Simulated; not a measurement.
Values are calculated unless marked as measured or tabulated.
He+, 1 electrons, occupied as 2s1 (not the ground configuration).

Level of theory: non-relativistic Kohn-Sham, r2SCAN, spin-polarised, spherical densities, point nucleus; open shells are filled with parallel spins first; meta-GGA in the generalised Kohn-Sham scheme (a radial shooting solver on a logarithmic mesh with Libxc functionals).

Energy parts (hartree):
total: -0.50857
kinetic: 0.50857
electron-nucleus: -1.00857
Hartree: 0.15356
exchange-correlation: -0.16214

Orbitals (lengths in bohr, moments of r in powers of bohr):
orbital,occ.,eigenvalue (hartree),<r^4>
2s up,1,-0.41027,161.8

The highest occupied level is 2s up at -11.164 eV. Summed over all electrons, <r^2> = 10.01 bohr^2, which gives a Langevin (diamagnetic) susceptibility term of -7.93 x 10^-6 cm^3/mol. The spin density at the nucleus is 0.3250 e/bohr^3 (2s 0.3250), a Fermi contact field of 17 T. The density falls to 0.001 e/bohr^3 at r = 3.94 bohr. Virial ratio -V/T = 2.00000. The electron density at the nucleus is 0.325 e/bohr^3.

Run time: the calculation behind this took 0.03 s on one thread (processor not recorded).
